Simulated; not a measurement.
Consider the redistribution: `[CH3][GaH][S]S` + `N=C(F)[SiH3]` → `[CH3][GaH][C](=N)F` + `[SiH3]SS`.

Isolated molecules relaxed with PBE0-D4/def2-TZVP; ΔE leaves out vibrations. CBS: MP2 limit from def2 TZ/QZ plus the TZ coupled-cluster correction, frozen cores. DFT in def2-TZVPP. B3LYP here is the variant with VWN-RPA as its local correlation; programs differ in this. For Ga outer-core shells are correlated without core-valence functions, which leaves a few kJ/mol of doubt a bond. Scalar relativity is left out up to krypton. One conformer a species, not always the lowest.

`[CH3][GaH][S]S`:

```xyz
9

C    -1.253    0.526    0.326
Ga    0.407   -0.116    1.128
S     2.171   -0.580   -0.145
S     1.540   -0.084   -2.053
H    -1.561    1.461    0.800
H    -2.048   -0.205    0.491
H    -1.130    0.686   -0.745
H     0.717   -0.376    2.642
H     1.156   -1.312   -2.445
```

`N=C(F)[SiH3]`:

```xyz
8

N     1.845    0.326   -0.252
C     0.665    0.659   -0.015
F     0.431    1.969    0.207
Si   -0.925   -0.374    0.097
H     1.915   -0.677   -0.404
H    -1.890    0.112   -0.918
H    -0.542   -1.782   -0.171
H    -1.498   -0.233    1.456
```

`[CH3][GaH][C](=N)F`:

Z-matrix (Å, degrees):
```
C
Ga 1 1.954
H 1 1.090 2 112.5
H 1 1.094 2 109.2 3 -120.0
H 1 1.092 2 109.7 3 122.4
C 2 1.999 1 116.4 3 -158.0
H 2 1.566 1 126.7 3 20.5
F 6 1.367 2 118.0 1 -132.5
N 6 1.249 2 121.0 1 50.5
H 9 1.023 6 112.9 2 175.7
```

`[SiH3]SS`:

Cartesian coordinates in Å:
```
Si 0.933 -0.309 0.236
S -0.759 -0.861 -0.959
S -2.149 0.326 0.002
H 0.678 -0.621 1.662
H 1.213 1.140 0.080
H 2.076 -1.111 -0.277
H -1.993 1.436 -0.744
```

| level | ΔE (kcal/mol) | difference from CCSD(T)/CBS |
| --- | --- | --- |
| PBE-D4 | 8.5 | 0.2 |
| r2SCAN-D4 | 8.8 | 0.5 |
| PBE0-D4 | 8.4 | 0.1 |
| B3LYP-D4 | 8.7 | 0.4 |
| ωB97X-V | 7.6 | -0.7 |
| ωB97M-V | 7.7 | -0.6 |
| B2PLYP | 8.2 | -0.1 |
| PBE | 8.3 | 0.0 |
| r2SCAN | 8.8 | 0.5 |
| PBE0 | 8.2 | -0.1 |
| B3LYP | 8.4 | 0.1 |
| HF/def2-TZVPP | 8.4 | 0.1 |
| MP2/def2-TZVPP | 7.6 | -0.7 |
| SCS-MP2/def2-TZVPP | 7.4 | -0.9 |
| CCSD/def2-TZVPP | 7.7 | -0.6 |
| CCSD(T)/def2-TZVPP | 7.8 | -0.5 |
| HF/def2-QZVPP | 8.4 | 0.1 |
| MP2/def2-QZVPP | 7.9 | -0.4 |
| SCS-MP2/def2-QZVPP | 7.7 | -0.6 |
| HF/CBS(def2) | 8.4 | 0.1 |
| MP2/CBS(def2) | 8.1 | -0.2 |
| CCSD/CBS(def2) | 8.2 | -0.1 |
| CCSD(T)/CBS | 8.3 | 0 |

Largest T1 diagnostic among the species: 0.014.

CCSD(T)/CBS has its own doubt, a few kJ/mol and more with outer-core shells, so smaller differences from it don't rank the levels.

Wall-clock times of runs on species here (7 to 10 atoms): PBE-D4/def2-TZVPP single point (4 runs), 2 to 4.1 s each on 2 to 4 threads; B3LYP-D4/def2-TZVPP single point (4 runs), 2.8 to 8.5 s each on 2 to 4 threads; wB97X-V/def2-TZVPP single point (4 runs), 6.5 to 11 s each on 2 to 4 threads; wB97M-V/def2-TZVPP single point (4 runs), 8.5 to 18 s each on 2 to 4 threads; PBE0-D4/def2-TZVP relaxation (4 runs), 19 s to 1.7 min each on 2 to 4 threads, plus one NVIDIA H100 GPU for one of the runs; PBE0-D4/def2-TZVP vibrational analysis (3 runs), 59 to 77 s each on 2 threads, plus one NVIDIA H100 GPU for one of the runs. They ran on various AMD EPYC and Arm Neoverse processors. The hosts and some GPUs were shared, and the program was a development build.
